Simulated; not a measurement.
`CO[SiH](N)O` + `N[SiH](Cl)N[SiH3]` → `CO[Si](N)(O)[SiH3]` + `N[SiH](N)Cl`  (redistribution)

Computed with an electronic-structure code on PBE0-D4/def2-TZVP structures; ΔE is electronic, products minus reactants. CBS: MP2 limit from def2 TZ/QZ plus the TZ coupled-cluster correction, frozen cores. DFT in def2-TZVPP. One conformer a species, not always the lowest.

`CO[SiH](N)O`:

Cartesian coordinates in Å:
```
C -2.025 0.012 -0.051
O -0.793 -0.080 0.627
Si 0.652 0.254 -0.055
N 1.957 -0.171 0.950
O 0.673 -0.615 -1.450
H -2.054 -0.660 -0.914
H -2.819 -0.271 0.643
H -2.218 1.034 -0.397
H 0.777 1.711 -0.319
H 2.051 -1.111 1.300
H 2.307 0.501 1.613
H 1.491 -0.604 -1.947
```

`N[SiH](Cl)N[SiH3]`:

Z-matrix (Å, degrees):
```
Si
Cl 1 2.073
N 1 1.706 2 103.8
N 1 1.698 2 116.0 3 -120.2
H 1 1.479 2 105.2 3 122.9
Si 3 1.735 1 129.9 2 15.4
H 3 1.010 1 114.8 2 -168.3
H 4 1.008 1 120.8 2 63.6
H 4 1.007 1 119.8 2 -83.2
H 6 1.484 3 111.7 1 50.6
H 6 1.487 3 106.2 1 169.7
H 6 1.485 3 112.5 1 -71.6
```

`CO[Si](N)(O)[SiH3]`:

Cartesian coordinates in Å:
```
C -1.249 0.665 -1.704
O -1.150 -0.347 -0.729
Si -0.200 -0.251 0.605
N -0.390 -1.800 1.298
O -0.666 0.901 1.680
Si 1.984 0.395 0.043
H -1.922 0.317 -2.490
H -0.276 0.887 -2.159
H -1.653 1.590 -1.282
H -0.562 -2.593 0.702
H 0.107 -2.060 2.134
H -1.486 0.726 2.150
H 2.878 0.257 1.226
H 2.515 -0.488 -1.035
H 2.069 1.802 -0.438
```

`N[SiH](N)Cl`:

Z-matrix (Å, degrees):
```
Si
N 1 1.697
Cl 1 2.073 2 116.7
N 1 1.699 2 107.9 3 116.3
H 1 1.482 2 105.8 3 -115.6
H 2 1.007 1 120.2 3 82.6
H 2 1.008 1 120.5 3 -65.1
H 4 1.005 1 121.2 2 -154.5
H 4 1.006 1 120.9 2 52.5
```

Question: Is it downhill or uphill in electronic energy at CCSD(T)/CBS, and by how much? (Estimate.)

Answer: Computed: Uphill: ΔE = +14.6 kcal/mol.

Question: What do these levels give: PBE0-D4, ωB97X-V, ωB97M-V, r2SCAN, PBE0, HF/def2-TZVPP, MP2/def2-TZVPP, SCS-MP2/def2-TZVPP, CCSD/def2-TZVPP, MP2/def2-QZVPP, HF/CBS(def2), MP2/CBS(def2)? (Estimate.)

Answer: The calculation gave: PBE0-D4 10.8, ωB97X-V 13.6, ωB97M-V 15.0, r2SCAN 12.5, PBE0 10.9, HF/def2-TZVPP 18.7, MP2/def2-TZVPP 16.6, SCS-MP2/def2-TZVPP 17.2, CCSD/def2-TZVPP 15.3, MP2/def2-QZVPP 16.7, HF/CBS(def2) 19.1, MP2/CBS(def2) 16.5 kcal/mol.

Largest T1 diagnostic among the species: 0.012.

From PBE to PBE0 (25 % exact exchange), in def2-TZVPP and without D4, ΔE moves by +2.0 kcal/mol. In def2-TZVPP, CCSD(T) changes the Hartree–Fock value by −4.0 kcal/mol (the triples alone add −0.6 kcal/mol) and MP2 changes it by −2.1 kcal/mol.

Wall times of runs on species here (9 to 15 atoms): PBE0-D4/def2-TZVPP single point (4 runs), 3 to 8 s each on 2 to 4 threads, plus one NVIDIA H100 GPU for one of the runs; B97M-V/def2-TZVPP single point (2 runs), 10 to 13 s each on 2 to 4 threads; PBE0-D4/def2-TZVP relaxation (4 runs), 35 to 90 s each on 2 to 4 threads, plus one NVIDIA H100 GPU for one of the runs; PBE0-D4/def2-TZVP vibrational analysis (2 runs), 2.4 to 2.9 min each on 2 to 4 threads. They ran on various AMD EPYC and Arm Neoverse processors (where recorded). Some hosts and some GPUs were shared, and the program was a development build.
